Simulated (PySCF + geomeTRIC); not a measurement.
Species: H₃InO₂S, SMILES `[OH][In]([OH])[SH]` (charge 0, multiplicity 1).

### Question
Give a relaxed geometry from PySCF + geomeTRIC with PBE0-D3(BJ)/def2-TZVP.

### Answer
This is not unique; one that fits is the end point of this relaxation (other conformers can exist; outside a Z-matrix the atoms follow the SMILES, hydrogens last).
Z-matrix (Å, degrees):
```
In
O 1 1.9700
H 2 0.9611 1 111.16
O 1 1.9808 2 113.26 3 0.04
H 4 0.9598 1 113.92 2 179.99
S 1 2.3627 2 120.85 3 -179.96
H 6 1.3440 1 92.97 2 -179.96
```
